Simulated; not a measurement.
Reactions of `[CH3][Mo](=[S])(=[S])[Cl]`.

Gas-phase electronic energies from the program, PBE0-D4/def2-TZVP geometries. CBS: MP2 limit from def2 TZ/QZ plus the TZ coupled-cluster correction, frozen cores. This one scheme is used for every species. Functionals use def2-TZVPP. Elements past krypton have def2 core potentials. For Mo outer-core shells are correlated without core-valence functions, which leaves a few kJ/mol of doubt a bond. One conformer a species, not always the lowest.

```tsv
reaction	PBE-D4 (kJ/mol)	B97M-V (kJ/mol)	CCSD(T)/def2-SVP (kJ/mol)	CCSD(T)/CBS(def2) (kJ/mol)
`[CH3][Mo](=[S])(=[S])[Cl]` + H–F → `[CH3][Mo]([F])(=[S])=[S]` + HCl	9	3	9	24
`[CH3][Mo](=[S])(=[S])[Cl]` + NH₃ → `[NH2][Mo](=[S])(=[S])[Cl]` + CH₄	-94	-95	-101	-85
`[CH3][Mo](=[S])(=[S])[Cl]` + H₂O → `[CH3][Mo]([OH])(=[S])=[S]` + HCl	32	30	27	42
`[CH3][Mo](=[S])(=[S])[Cl]` + H₂O → `[OH][Mo](=[S])(=[S])[Cl]` + CH₄	-109	-117	-109	-91
`[CH3][Mo](=[S])(=[S])[Cl]` + HCl → `[S]=[Mo](=[S])([Cl])[Cl]` + CH₄	-140	-145	-133	-131
`[CH3][Mo](=[S])(=[S])[Cl]` + H–F → `[F][Mo](=[S])(=[S])[Cl]` + CH₄	-128	-140	-122	-104
```

Largest T1 diagnostic: 0.025, for `[CH3][Mo]([F])(=[S])=[S]`, so its coupled-cluster energy is less sure.

Wall-clock times of runs on species here (2 to 9 atoms): PBE-D4/def2-TZVPP single point (12 runs), 0.2 to 4 s each; CCSD(T)/def2-TZVPP single point (12 runs), 0.25 s to 6.5 min each. They ran on 2 to 4 threads of various AMD EPYC, Arm Neoverse and Intel Xeon processors (where recorded). Some hosts were shared with other jobs. The program was a development build.
